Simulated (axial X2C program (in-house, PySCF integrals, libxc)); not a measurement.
# MgAt⁺: cheaper levels and CCSD(T), 2c

All values were computed with an in-house all-electron X2C program for linear molecules (integrals from PySCF). Two-component (2c) means X2C with spin–orbit coupling and atomic mean-field two-electron Coulomb and Gaunt terms. Basis: At dyall-cv3z [12s14p10d5f1g], Mg dyall-cv3z [9s8p6d3f] (cores contracted in-house); Gaussian nuclei, density fitting, unrestricted open shells. Masses: At 209.987 u, Mg 23.985 u.

State: Ω = 0 (closed shell); fragments At + Mg+.

```csv
level,Re (Å),ωe (cm⁻¹),De (eV)
PBE0,2.605,297.7,1.72
HF,2.602,309.6,0.526
MP2,2.599,316.9,1.57
CCSD,2.614,299.6,1.55
B97-3,2.620,287.8,1.73
```

Correlated methods: 8 electrons correlated (number of frozen shells: At 5 s, 4 p, 3 d, 1 f; Mg 2 s, 1 p), 278 virtual spin orbitals or spinors in MP2, 88 natural virtuals in coupled cluster.

CCSD(T), same Hamiltonian and basis:

Re = 2.615 Å, ωe = 299.4 cm⁻¹, De = 1.63 eV; T1 = 0.012 (Lee–Taylor normalisation).

Give the differences from CCSD(T) in the columns below.



```json
{"level": "PBE0", "ΔRe (Å)": "-0.010", "Δωe (cm⁻¹)": "-1.7", "ΔDe (eV)": "0.09"}
{"level": "HF", "ΔRe (Å)": "-0.013", "Δωe (cm⁻¹)": "10.2", "ΔDe (eV)": "-1.10"}
{"level": "MP2", "ΔRe (Å)": "-0.016", "Δωe (cm⁻¹)": "17.5", "ΔDe (eV)": "-0.06"}
{"level": "CCSD", "ΔRe (Å)": "-0.001", "Δωe (cm⁻¹)": "0.2", "ΔDe (eV)": "-0.08"}
{"level": "B97-3", "ΔRe (Å)": "0.005", "Δωe (cm⁻¹)": "-11.6", "ΔDe (eV)": "0.10"}
```

The state is a single determinant with fixed occupations, the lowest that a limited PBE0 search found. The closed shell is kept restricted, so the energy runs too high when the bond is stretched far. De is counted from the lowest determinant-based energies of the atoms at the same level, without counterpoise correction. CCSD and (T) use frozen natural virtuals with an MP2 correction for the truncation; (T) itself is uncorrected, so its De runs slightly low. The functionals have no current-density term, which raises determinants with orbital currents, atoms included. With the outer-core shells frozen, correlated bond lengths of heavy atoms tend to come out a few hundredths of an ångström too long.

Run times: 5 timed runs behind this (inputs of 2 atoms) took 8.3 to 20 s of wall time each (median 11 s), on one thread of Arm Neoverse V2. The hosts were shared with other jobs, which can slow a run.
